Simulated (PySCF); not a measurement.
Al2(mu-F)2(OH)4 (Al2F2H4O4), SMILES [OH][Al]([OH])[F].[OH][Al]([OH])[F] (of the two monomers; the molecule is their bridged dimer), neutral, multiplicity 1.

The structure is a stationary point at B3LYP-D3(BJ)/def2-SVP. The isomer is the one that the SMILES or the coordinates give; other isomers of the formula were not compared. The values are those of a single conformer.

Computed with IEF-PCM-PBE0/def2-SVP run with PySCF.

The values are the electrostatic part of the solvation free energy, E(continuum) − E(gas) at the gas-phase geometry, in a cavity of scaled van der Waals radii (PySCF's table); cavitation and dispersion terms are not included. A continuum can't describe solvent molecules that bind to the metal. In vacuum the orbital gap is 8.60 eV. The dipole moment in vacuum is 0.00 D.

**Question.** Estimate the values in water (ε = 78.36), dimethylsulfoxide (ε = 46.83), methanol (ε = 32.61). (Estimate from the structure and the level; the computed values follow.)

**Answer.** 
```tsv
solvent	ε	ΔG(elec) (kcal/mol)	dipole (D)	gap (eV)
water	78.36	-13.6	0.00	8.72
dimethylsulfoxide	46.83	-13.4	0.00	8.71
methanol	32.61	-13.2	0.00	8.71
```
